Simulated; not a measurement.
Input for the program:
Input:
```yaml
crystal:
  periodic: [false, false, false]
  atoms:
    - {symbol: Si, position_ang: [-0.00666824, -0.00277970, 0.12275926]}
    - {symbol: H, position_ang: [0.04778718, 1.13172388, -0.83406892]}
    - {symbol: H, position_ang: [0.04556812, -1.09280805, -0.88456070]}
basis:
  gaussian:
    orbitals: cc-pVTZ
magnetization: {spin_polarized: false}
correlation: {method: bccd}
```

What is the computed coupled-cluster correlation energy (without the perturbative part) (BCCD/cc-pVTZ)?

-0.1361 Eh

Estimate the number of basis functions that BCCD/cc-pVTZ returns for this input.

62

What MP2 correlation energy does BCCD/cc-pVTZ give?

-0.1089 Eh

What total energy does BCCD/cc-pVTZ give?

-290.1657 Eh
